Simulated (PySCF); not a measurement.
CH₃Se, charge -1, singlet, geometry from GFN2-xTB (a state made from the parent by changing its charge) (in this run its highest filled SCF level lies above zero, so its values depend strongly on the basis, on diffuse functions most of all); PySCF with B3LYP/6-31G*.

Here is a job for PySCF.
```python
from pyscf import gto, scf, dft

mol = gto.M(
    atom='''
C    -1.51229623    0.01795864   -0.02121827
Se    0.43130455   -0.00512178    0.00605142
H    -1.85964116   -0.61033963   -0.83832476
H    -1.84943331    1.04165976   -0.16765882
H    -1.88150295   -0.36493157    0.92754498
''',
    basis='6-31g*',
    charge=-1,
    verbose=4,
)

mf = dft.RKS(mol)
mf.xc = 'b3lyp'
mf.diis_space = 4
mf.kernel()
```

It wrote (shortened):

```
PySCF version 2.14.0

[INPUT] verbose = 4
[INPUT] num. atoms = 5
[INPUT] num. electrons = 44
[INPUT] charge = -1
[INPUT] spin (= nelec alpha-beta = 2S) = 0
[INPUT] symmetry False subgroup None
[INPUT] Mole.unit = angstrom
[INPUT] Symbol           X                Y                Z      unit          X                Y                Z       unit  Magmom
[INPUT]  1 C     -1.512296230000   0.017958640000  -0.021218270000 AA   -2.857825693912   0.033936911170  -0.040096719137 Bohr   0.0
[INPUT]  2 Se     0.431304550000  -0.005121780000   0.006051420000 AA    0.815047475779  -0.009678761470   0.011435526465 Bohr   0.0
[INPUT]  3 H     -1.859641160000  -0.610339630000  -0.838324760000 AA   -3.514212482368  -1.153374743668  -1.584204199842 Bohr   0.0
[INPUT]  4 H     -1.849433310000   1.041659760000  -0.167658820000 AA   -3.494922441548   1.968451661380  -0.316829252168 Bohr   0.0
[INPUT]  5 H     -1.881502950000  -0.364931570000   0.927544980000 AA   -3.555525278061  -0.689620721508   1.752805980415 Bohr   0.0

nuclear repulsion = 86.6380898063393
number of shells = 24
number of NR pGTOs = 134
number of NR cGTOs = 52
basis = 6-31g*
ecp = {}

******** <class 'pyscf.dft.rks.RKS'> ********
method = RKS
initial guess = minao
damping factor = 0
level_shift factor = 0
DIIS = <class 'pyscf.scf.diis.CDIIS'>
diis_start_cycle = 1
diis_space = 4
diis_damp = 0
SCF conv_tol = 1e-09
SCF conv_tol_grad = None
SCF max_cycles = 50
direct_scf = True
direct_scf_tol = 1e-13
XC library pyscf.dft.libxc version 7.1.2
    S. Lehtola, C. Steigemann, M. J. T. Oliveira, and M. A. L. Marques,  SoftwareX 7, 1–5 (2018)
XC functionals = b3lyp
    P. J. Stephens, F. J. Devlin, C. F. Chabalowski, and M. J. Frisch,  J. Phys. Chem. 98, 11623 (1994)
radial grids:
    Treutler-Ahlrichs [JCP 102, 346 (1995); DOI:10.1063/1.469408] (M4) radial grids

becke partition: Becke, JCP 88, 2547 (1988); DOI:10.1063/1.454033
pruning grids: <function nwchem_prune>
grids dens level: 3
symmetrized grids: False
atomic radii adjust function: <function treutler_atomic_radii_adjust>
small_rho_cutoff = 0
Set gradient conv threshold to 3.16228e-05
Initial guess from minao.
tot grids = 63968
init E= -2440.23573494649
  HOMO = -0.256858352255636  LUMO = -0.0336602382459628  gap/eV = 6.07353
cycle= 1 E= -2441.15140621867  delta_E= -0.916  |g|= 0.399  |ddm|= 2.05
  HOMO = 0.13457933152453  LUMO = 0.297607616297737  gap/eV = 4.43623
cycle= 2 E= -2441.15891800469  delta_E= -0.00751  |g|= 0.447  |ddm|= 1.69
  HOMO = 0.0545799488120529  LUMO = 0.260660114197817  gap/eV = 5.60773
cycle= 3 E= -2441.21986544027  delta_E= -0.0609  |g|= 0.0715  |ddm|= 0.73
  HOMO = 0.0454693979176853  LUMO = 0.259148650366019  gap/eV = 5.81451
cycle= 4 E= -2441.22052152471  delta_E= -0.000656  |g|= 0.0153  |ddm|= 0.0831
  HOMO = 0.0462399871273226  LUMO = 0.2584509785422  gap/eV = 5.77456
cycle= 5 E= -2441.22057009711  delta_E= -4.86e-05  |g|= 0.00811  |ddm|= 0.0243
  HOMO = 0.0452724862329139  LUMO = 0.25846643964199  gap/eV = 5.80130
cycle= 6 E= -2441.22058716607  delta_E= -1.71e-05  |g|= 0.000243  |ddm|= 0.00994
  HOMO = 0.0452519064607009  LUMO = 0.258436366790646  gap/eV = 5.80104
cycle= 7 E= -2441.2205871793  delta_E= -1.32e-08  |g|= 9.09e-05  |ddm|= 0.000429
  HOMO = 0.0452521633112691  LUMO = 0.258438812646596  gap/eV = 5.80110
cycle= 8 E= -2441.22058718187  delta_E= -2.57e-09  |g|= 1.77e-05  |ddm|= 0.000136
  HOMO = 0.0452555441450462  LUMO = 0.258440305541727  gap/eV = 5.80105
cycle= 9 E= -2441.22058718195  delta_E= -7.87e-11  |g|= 5.24e-06  |ddm|= 3.23e-05
  HOMO = 0.0452533178590991  LUMO = 0.258439162854826  gap/eV = 5.80108
Extra cycle  E= -2441.22058718195  delta_E= 1.82e-12  |g|= 6.23e-06  |ddm|= 1.88e-05
converged SCF energy = -2441.22058718195
```
